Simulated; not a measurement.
A nudged elastic band was laid between two geometries of BClH4O3 + H2O (12 atoms, charge 0, multiplicity 1).

Theory: RKS B3LYP-D4/def2-SVP.

```yaml
movable_images: 9
climbing_image: yes
spring: 5.0 eV/Å²
optimiser: quadratic models (default)
start_path: through a guess of the saddle point
force_threshold: 0.03 eV/Å
iteration_limit: 58
end_points: relaxed
```

Image 0:

```xyz
12
Properties=species:S:1:pos:R:3
B -0.626 -0.533 0.051
Cl -1.736 0.927 -0.460
O 0.383 -0.840 -0.906
O -1.315 -1.627 0.557
H 0.840 0.839 0.746
O 0.255 0.157 1.245
H 0.651 2.102 -0.730
O 1.446 1.607 -0.466
H 0.068 -1.507 -1.527
H -2.174 -1.380 0.916
H 0.844 -0.536 1.585
H 1.365 0.791 -1.009
```

Image 10:

```xyz
12
Properties=species:S:1:pos:R:3
B -0.090 -1.259 0.037
Cl -0.175 1.618 -2.229
O -0.020 -2.430 -0.656
O -1.270 -0.745 0.461
H 0.689 1.067 0.810
O 1.099 -0.598 0.326
H -0.197 1.838 -0.933
O -0.047 1.718 0.863
H -0.898 -2.782 -0.851
H -1.177 0.154 0.822
H 1.858 -1.009 -0.108
H 0.227 2.428 1.457
```

(1) What changes between the two ends?

(2) What energy profile does the band end with?

(3) What is the geometry of the highest image?

(4) What are the harmonic wavenumbers there?

Answers

(1) Bonds broken: B1–Cl2, H5–O6, H7–O8. Bonds formed: Cl2–H7, H5–O8. BClH4O3 + H2O becomes BH3O3 + ClH + H2O.

(2) The run converged. The highest image is number 5 of 0 to 10, 8.5 kcal/mol above the first end and 17.8 kcal/mol above the last; the last end lies 9.3 kcal/mol below the first. A vibrational analysis at the climbing image gives one clearly imaginary mode, 396i cm⁻¹: a first-order saddle point. The orbitals stay closed-shell, which can raise the energy where a bond breaks towards radicals; this wasn't checked here.

```
image  path coordinate (Å)  energy (kcal/mol)  B1–Cl2 (Å)  H5–O6 (Å)  H7–O8 (Å)
    0                 0.00                0.0        1.90       1.03       0.97
    1                 1.05                1.1        1.94       1.02       0.98
    2                 2.10                2.4        1.96       1.02       0.98
    3                 3.15                3.6        1.97       1.02       0.98
    4                 4.20                4.3        1.99       1.02       0.99
    5                 5.25                8.5        2.44       1.18       1.04
    6                 6.03               -2.7        3.02       1.62       1.48
    7                 6.81               -6.7        3.50       1.77       1.65
    8                 7.58               -7.0        3.64       1.76       1.69
    9                 8.36               -8.4        3.69       1.76       1.74
   10                 9.13               -9.3        3.66       1.78       1.81
```

(3) 
```xyz
12
Properties=species:S:1:pos:R:3:forces:R:3
B -0.332 -1.018 0.059 0.00 0.00 0.00
Cl -0.856 0.766 -1.527 0.00 0.00 0.00
O 0.004 -2.125 -0.664 0.00 0.00 0.00
O -1.479 -0.868 0.790 0.00 0.00 0.00
H 0.869 0.777 0.660 0.00 0.00 0.00
O 0.900 -0.396 0.603 0.00 0.00 0.00
H -0.016 1.836 -0.256 0.00 0.00 0.00
O 0.629 1.990 0.543 0.00 0.00 0.00
H -0.777 -2.612 -0.951 0.00 0.00 0.00
H -1.988 -0.114 0.462 0.00 0.00 0.00
H 1.664 -0.717 0.101 0.00 0.00 0.00
H 1.383 2.481 0.182 0.00 0.00 0.00
```

(4) 396i, 57, 133, 185, 267, 284, 378, 385, 396, 419, 448, 494, 525, 648, 774, 831, 929, 1006, 1025, 1106, 1304, 1400, 1507, 1615, 1771, 2678, 3801, 3812, 3825, 3876 cm⁻¹.

The run took 16 min on 2 threads of AMD EPYC 7R43 64-Core Processor (Zen 3), on a shared host, peak memory 0.31 GiB.
